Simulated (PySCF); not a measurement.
ZnBr2(py)2, C10H10Br2N2Zn (singlet state).
Geometry (PBE0-D3(BJ)/def2-SVP, Å), atoms numbered from 1 in this order:
```xyz
25
C10H10Br2N2Zn angstrom
Zn     1.7386   -0.0181    1.0693
Br     1.3514   -0.0287    3.3966
Br     3.6263   -0.0276   -0.3562
N      0.5831    1.6027    0.3694
C     -0.4463    2.0583    1.0895
C     -1.2521    3.0996    0.6425
C     -0.9648    3.6864   -0.5881
C      0.1179    3.2130   -1.3254
C      0.8696    2.1634   -0.8088
H     -0.5996    1.5721    2.0591
H     -2.0858    3.4452    1.2562
H     -1.5757    4.5099   -0.9662
H      0.3857    3.6500   -2.2889
H      1.7420    1.7511   -1.3281
N      0.5600   -1.6144    0.3510
C      0.8035   -2.1232   -0.8602
C      0.0408   -3.1573   -1.3911
C     -1.0072   -3.6709   -0.6308
C     -1.2506   -3.1388    0.6336
C     -0.4365   -2.1086    1.0914
H      1.6536   -1.6842   -1.3942
H      0.2738   -3.5519   -2.3816
H     -1.6254   -4.4846   -1.0180
H     -2.0562   -3.5178    1.2648
H     -0.5560   -1.6620    2.0847
```

Computed with PySCF 2.14.0, density-fitted response routines, TDDFT CAM-B3LYP/def2-SVPD, vertical, gas phase, core orbitals frozen in the response. The CAM-B3LYP/def2-SVPD calculation is non-relativistic and has no spin–orbit coupling, an omission that weighs most on bromine.

Frontier orbitals with the atoms that hold most of them (Löwdin shares over 4%, at most four atoms; ? is withheld):

```tsv
orbital	ε (eV)	atoms
HOMO-3	-8.43	Br3 55%, Br2 34%
HOMO-2	-8.42	Br3 47%, Br2 40%
HOMO-1	-8.27	?
HOMO	?	Br2 51%, Br3 42%
LUMO	-0.85	?
LUMO+1	-0.68	C18 13%, C7 12%, N15 11%, N4 11%
LUMO+2	-0.30	C6 10%, C19 9%, C17 9%, C8 9%
```

Which atoms hold the HOMO-1, and with what shares?

Br2 (bonded to Zn) 57%; Br3 (bonded to Zn) 35%.

Give the leading atoms of the LUMO.

C7 (bonded to 2 C and H) 12%; C18 (bonded to 2 C and H) 12%; N4 (bonded to 2 C and Zn) 11%; N15 (bonded to 2 C and Zn) 11%. By element: carbon 24% or more, nitrogen 22%.

What is the HOMO energy, and the HOMO–LUMO gap?

ε(HOMO) = -8.23 eV; the gap is 7.38 eV (0.2712 hartree).

The HOMO–LUMO gap is 7.38 eV. Where does the response calculation put the lowest singlet, and from which orbitals?

S1 is at 5.28 eV (f = 0.0005), 2.10 eV below the gap, made of HOMO-1→LUMO (65%), HOMO→LUMO (10%). S1/S2 lie within about 0.01 eV of each other. Its leading pair isn't HOMO and LUMO; the energies of that pair differ by 7.42 eV. 

One configuration dominates each of S2 and S6. Which, and how do the shares of the two leading atoms of either orbital change from the occupied to the empty one?

- S2 (5.29 eV, f 0.0016), HOMO→LUMO (78%): Br2 51% → at most 11%, Br3 42% → at most 11%, C7 at most 4% → 12%, C18 at most 4% → 12%; the Löwdin share of zinc is at most 4% in HOMO and at most 11% in LUMO
- S6 (5.49 eV, f 0.0000), HOMO→LUMO+1 (84%): Br2 51% → at most 11%, Br3 42% → at most 11%, C18 at most 4% → 13%, C7 at most 4% → 12%; the Löwdin share of zinc is at most 4% in HOMO and at most 11% in LUMO+1

Orbitals of the list HOMO-3 to LUMO+2 that lie within 0.01 eV of each other are written together with a slash and their weights summed (≥ marks a lower bound); for degenerate orbitals outside that list single weights are arbitrary.

Löwdin shares depend on the basis, the more so with diffuse functions.

Cost: the TDDFT CAM-B3LYP/def2-SVPD run behind this (25 atoms in its input) took 4.2 min of wall time on 2 threads of AMD EPYC 9R45, with a peak memory of 4.5 GiB. The host was shared with other jobs.
